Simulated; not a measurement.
Kr V, configuration [Ar] 3d10 4s2 4p2 (the NIST ground configuration).

All-electron calculation, scalar-relativistic Kohn-Sham, r2SCAN, spin-unpolarised, spherical densities, finite nucleus; meta-GGA in the generalised Kohn-Sham scheme; Fermi nuclear charge, rms radius 4.1884 fm. Program: a radial shooting solver on a logarithmic mesh with Libxc functionals.

Energy parts (eV):
total: -75811.803
kinetic: 77553.511
electron-nucleus: -181056.492
Hartree: 30279.415
exchange-correlation: -2588.236

Orbitals (lengths in bohr, moments of r in powers of bohr):
[
 {"orbital": "1s", "occ.": "2", "eigenvalue (eV)": "-14252.94", "<r>": "0.04149"},
 {"orbital": "2s", "occ.": "2", "eigenvalue (eV)": "-1936.647", "<r>": "0.1833"},
 {"orbital": "2p", "occ.": "6", "eigenvalue (eV)": "-1716.849", "<r>": "0.1601"},
 {"orbital": "3s", "occ.": "2", "eigenvalue (eV)": "-327.2805", "<r>": "0.5286"},
 {"orbital": "3p", "occ.": "6", "eigenvalue (eV)": "-256.3913", "<r>": "0.5388"},
 {"orbital": "3d", "occ.": "10", "eigenvalue (eV)": "-139.4951", "<r>": "0.5516"},
 {"orbital": "4s", "occ.": "2", "eigenvalue (eV)": "-73.6634", "<r>": "1.437"},
 {"orbital": "4p", "occ.": "2", "eigenvalue (eV)": "-56.6106", "<r>": "1.596"},
 {"orbital": "4d", "occ.": "0", "eigenvalue (eV)": "-32.0763", "<r>": "2.062"},
 {"orbital": "5s", "occ.": "0", "eigenvalue (eV)": "-26.4198", "<r>": "3.182"}
]

The highest occupied level is 4p at -56.611 eV. Summed over all electrons, <r^2> = 17.11 bohr^2, which gives a Langevin (diamagnetic) susceptibility term of -13.5 x 10^-6 cm^3/mol. The electron density at the nucleus is 5.013e+04 e/bohr^3 (large components only).

Cost: the run behind this took 0.13 s (wall time) on one thread (processor not recorded).
